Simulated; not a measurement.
Reactions of `BC(C)[SiH3]`.

Calculated with an electronic-structure code (gas phase, PBE0-D4/def2-TZVP geometries, no zero-point term in ΔE). CBS: MP2 limit from def2 TZ/QZ plus the TZ coupled-cluster correction, frozen cores. This one scheme is used for every species, atoms too. For atomizations the MP2-based limit and the directly extrapolated one differ by several kJ/mol either way, and by 10 to 25 for some Ge, Se and Sn compounds, so smaller differences from it don't rank the levels. DFT in def2-TZVPP. Open shells (•) are unrestricted, without spin–orbit coupling. Spin–orbit coupling would lower the free atoms: a little for B, C, Si. def2 core potentials past Kr. Bonds to I, Mg, Se, W are less sure, by a few kJ/mol each and by 10 to 20 or more in all where they break to atoms, as the def2 sets lack core-valence functions. Scalar relativity is left out up to krypton. One conformer a species, not always the lowest.

```
                                                                            reaction  CCSD(T)/CBS(def2) (kJ/mol)
                                        `BC(C)[SiH3]` + CH₃OH → `BC([SiH3])OC` + CH₄                           ?
`BC(C)[SiH3]` + `[NH2][W](=[O])(=[O])[OH]` → `C[O][W]([NH2])(=[O])=[O]` + `BC[SiH3]`                          37
                        `BC(C)[SiH3]` + `[OH][Mg][SH]` → `C[O][Mg][SH]` + `BC[SiH3]`                          47
                                              `BC(C)[SiH3]` → B• + 2 C• + 9 H• + Si•                        4573
                               `BC(C)[SiH3]` + `[SiH3]S` → `BC([SiH3])S[SiH3]` + CH₄                           ?
                                              `BC(C)[SiH3]` + HI → `BI` + `CC[SiH3]`                         -58
                                          `BC(C)[SiH3]` + H₂Se → `BC(C)[SeH]` + SiH₄                          50
```

Question: Fill in the missing values. (An estimate is asked.)

Answer: The calculation gave: `BC(C)[SiH3]` + CH₃OH → `BC([SiH3])OC` + CH₄: +42.7 kJ/mol; `BC(C)[SiH3]` + `[SiH3]S` → `BC([SiH3])S[SiH3]` + CH₄: -3.1 kJ/mol.

Largest T1 diagnostic: 0.022, for `[NH2][W](=[O])(=[O])[OH]`.

Wall times of runs on species here (2 to 14 atoms): PBE0-D4/def2-TZVPP single point (17 runs), 0.25 to 6.5 s each; PBE0-D4/def2-TZVP relaxation (17 runs), 0.85 to 84 s each; CCSD(T)/def2-TZVPP single point (17 runs), 0.55 s to 17 min each; PBE0-D4/def2-TZVP vibrational analysis (14 runs), 1.7 s to 2.1 min each. They ran on 2 to 4 threads of various AMD EPYC, Arm Neoverse and Intel Xeon processors (where recorded). Some hosts were shared, so the times are rough. The program was a development build.
